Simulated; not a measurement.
The numbers below are computed, except where a source is named.
Isoelectronic series with 55 electrons, each ion in its NIST ground configuration. Level of theory: scalar-relativistic Kohn-Sham, r2SCAN, spin-polarised, spherical densities, finite nucleus; open shells are filled with parallel spins first (spin-orbit coupling, left out, can overturn this in heavy ions); meta-GGA in the generalised Kohn-Sham scheme; Fermi nuclear charge, rms radius of each element as measured or else 0.836 A^(1/3) + 0.57 fm (a radial shooting solver on a logarithmic mesh with Libxc functionals). Total energies (hartree) and orbital eigenvalues (eV) (* marks an orbital that is empty in some or all of the ions):

ion            configuration  E (hartree)     4f up*   5p down*     5p up*   5s down*
La2+                [Xe] 5d1   -8493.3608   -16.3880   -35.1473   -35.7545   -52.2604
Nd5+   [Kr] 4d10 4f2 5s2 5p5   -9619.1703   -65.9192   -75.6384   -77.8403   -97.0664
Eu8+   [Kr] 4d10 4f5 5s2 5p2  -10827.6942  -123.9005  -122.1831  -129.1477  -148.4185
Dy11+      [Kr] 4d10 4f7 5s2  -12122.4479  -197.5951  -183.7931  -188.1141  -215.6772
Tm14+          [Kr] 4d10 4f9  -13502.5931  -283.3514  -253.7231  -257.7599  -291.8533
Hf17+          [Kr] 4d10 4f9  -14973.2230  -400.7760  -340.4601  -344.7294  -386.9619
Re20+          [Kr] 4d10 4f9  -16534.2823  -535.1237  -438.3951  -442.9193  -494.2885
Pt23+          [Kr] 4d10 4f9  -18188.1735  -685.9093  -547.4254  -552.2207  -613.8938
Tl26+          [Kr] 4d10 4f9  -19937.7334  -852.8302  -667.5274  -672.6054  -745.9540
Po29+          [Kr] 4d10 4f9  -21786.0300  -1035.687  -798.7258  -804.0954  -890.7223
Fr32+          [Kr] 4d10 4f9  -23736.5099  -1234.343  -941.0775  -946.7457  -1048.520
Th35+          [Kr] 4d10 4f9  -25793.3354  -1448.702  -1094.664  -1100.637  -1219.745
Np38+          [Kr] 4d10 4f9  -27961.5136  -1678.694  -1259.585  -1265.868  -1404.882
Cm41+          [Kr] 4d10 4f9  -30245.1560  -1924.273  -1435.961  -1442.558  -1604.426
Es44+          [Kr] 4d10 4f9  -32650.7484  -2185.403  -1623.924  -1630.840  -1819.030
No47+          [Kr] 4d10 4f9  -35184.6179  -2462.062  -1823.620  -1830.860  -2049.399

4f up drops below 5p up between Eu8+ and Dy11+.

Cost: 16 timed runs behind this took 0.17 to 0.2 s of wall time each (median 0.18 s), on one thread (processor not recorded).
